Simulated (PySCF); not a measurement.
NiO3, SMILES [O]=[Ni]1[O][O]1, multiplicity 1. Atoms are numbered in the order given.

```xyz
4

Ni     0.1005     0.2741     0.0000
O     -0.1948     1.8558     0.0000
O      0.5833    -1.3744     0.0000
O     -0.7402    -1.4410     0.0000
```

Geometry optimised at B3LYP-D3(BJ)/def2-SVP. The spin state was assumed, not searched.

Calculation: PySCF with HF/def2-TZVPD.

Mulliken values depend strongly on the basis, most of all with diffuse functions as here. Atomic charges (e):

| atom | Mulliken | meta-Löwdin | IAO |
|---|---|---|---|
| Ni1 | 1.04 | 1.28 | 1.25 |
| O2 | -0.53 | -0.55 | -0.53 |
| O3 | -0.22 | -0.39 | -0.39 |
| O4 | -0.30 | -0.33 | -0.32 |
